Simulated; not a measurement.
One change: `CBO[SiH](N)F` becomes `N[Si@@H](F)O[Si@@H](N)F`.

PBE0-D4/def2-TZVP geometries, multiplicity 1. Each molecule was computed in one conformer, which needn't be the lowest.

| property | `CBO[SiH](N)F` |
| --- | --- |
| LUMO energy (ωB97M-V/def2-TZVPP) / eV | 1.86 |
| HOMO energy (PBE/def2-TZVPP) / eV | -6.65 |
| size of the dipole moment (ωB97M-V/def2-TZVPP) / D | 1.81 |
| HOMO–LUMO gap (ωB97M-V/def2-TZVPP) / eV | 12.43 |
| HOMO energy (ωB97M-V/def2-TZVPP) / eV | -10.57 |
| LUMO energy (B3LYP/def2-TZVPP) / eV | -0.29 |

**Question.** Give the same properties after the change, and the shifts. (An estimate is asked.)

**Answer.** Computed: 
```json
{"property": "LUMO energy (ωB97M-V/def2-TZVPP) / eV", "`N[Si@@H](F)O[Si@@H](N)F`": "2.26", "shift": "0.40"}
{"property": "HOMO energy (PBE/def2-TZVPP) / eV", "`N[Si@@H](F)O[Si@@H](N)F`": "-6.52", "shift": "0.13"}
{"property": "size of the dipole moment (ωB97M-V/def2-TZVPP) / D", "`N[Si@@H](F)O[Si@@H](N)F`": "3.01", "shift": "1.20"}
{"property": "HOMO–LUMO gap (ωB97M-V/def2-TZVPP) / eV", "`N[Si@@H](F)O[Si@@H](N)F`": "12.72", "shift": "0.29"}
{"property": "HOMO energy (ωB97M-V/def2-TZVPP) / eV", "`N[Si@@H](F)O[Si@@H](N)F`": "-10.46", "shift": "0.11"}
{"property": "LUMO energy (B3LYP/def2-TZVPP) / eV", "`N[Si@@H](F)O[Si@@H](N)F`": "0.52", "shift": "0.81"}
```

With PBE0 the HOMO rises by 0.11 eV and the LUMO rises by 0.94 eV, so the gap widens by about 0.83 eV. PBE moves the HOMO by 0.13 eV and ωB97M-V by 0.11 eV. Dipoles are sizes alone; their direction can turn.

B3LYP here is the variant with VWN-RPA as its local correlation; programs differ in this.

Positive LUMOs are unbound, so they and the gaps depend on the basis.

Wall-clock times of runs on species here (13 atoms): PBE0-D4/def2-TZVPP single point (2 runs), 2.2 to 19 s each on 2 threads, plus one NVIDIA H100 GPU for one of the runs; wB97M-V/def2-TZVPP single point (2 runs), 3.1 to 44 s each on 2 threads, plus one NVIDIA H100 GPU for one of the runs; B97M-V/def2-TZVPP single point, 33 s on 2 threads; PBE0-D4/def2-TZVP relaxation (2 runs), 32 to 80 s each on one NVIDIA H100 GPU, with 2 threads. The processor was AMD EPYC 7R13 (where recorded). Some hosts and some GPUs were shared, and the program was a development build.
